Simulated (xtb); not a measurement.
CF3O3S, charge -1, singlet, at a GFN2-xTB geometry.

xtb was given this input:
```
$ xtb mol.xyz --gfn 2 --chrg -1 --ohess --json

# file mol.xyz
8

O      1.43759940    -0.31893974     1.17113549
S      0.92357543    -0.03591358    -0.15049648
O      1.20167442     1.28840781    -0.66027026
O      1.03510126    -1.11234754    -1.10960410
C     -0.92892797     0.03612172     0.15136868
F     -1.26275110     0.99198614     1.03329425
F     -1.40924817    -1.11942013     0.63811600
F     -1.61673848     0.29420318    -0.97256107
```

What harmonic frequencies (imaginary ones negative) does GFN2-xTB run with xtb give?

45, 111, 111, 270, 302, 302, 463, 463, 497, 497, 539, 657, 994, 1070, 1071, 1150, 1213, 1213 cm⁻¹

Estimate the HOMO-LUMO gap that GFN2-xTB returns for this input.

8.21 eV

What is the computed total energy at the end of the optimisation (GFN2-xTB)?

-32.0545 Eh

What is the computed zero-point energy (GFN2-xTB)?

15.7 kcal/mol
